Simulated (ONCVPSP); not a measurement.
**Pseudopotential generation for La: ONCV, PBE, fully relativistic.**

```json
{"Element": "La", "Generator": "ONCVPSP 4.0.1", "Type": "optimised norm-conserving Vanderbilt (ONCV)", "Functional": "PBE", "Relativity": "fully relativistic", "Frozen core": "[Kr] 4d10", "Valence charge": "11", "Reference configuration": "5s2 5p6 5d1 6s1.5 6p0.5", "Partial waves": "5s+6s: rc 2.00 bohr, ncon 4, nbas 9, qcut 6.8 1/bohr, 3 projectors, debl 0.7 Ha; 5p+6p: rc 2.55 bohr, ncon 4, nbas 7, qcut 6.9 1/bohr, 3 projectors, debl 3.7 Ha; 5d: rc 2.85 bohr, ncon 4, nbas 8, qcut 2.9 1/bohr, 2 projectors, debl 1 Ha; f scattering state at 0.28 Ha: rc 2.50 bohr, ncon 3, nbas 7, qcut 4.1 1/bohr, 2 projectors, debl 1.5 Ha", "Local potential": "polynomial inside 1.75 bohr (lpopt 3, dvloc0 -1 Ha)", "Core correction": "none"}
```

Open shells are filled in proportion to 2j + 1.

**Question.** Does this generation succeed?

**Answer.** No. ONCVPSP 4.0.1 stopped with "ERROR pspot: first pseudo wave function has node, program will stop": the optimised pseudo-wave of the first projector has a node, so the radial equation cannot be inverted for a potential. It happened in the s channel.

Cost: the ONCVPSP run behind this lasted 0.33 s of wall time on one thread (processor not recorded).
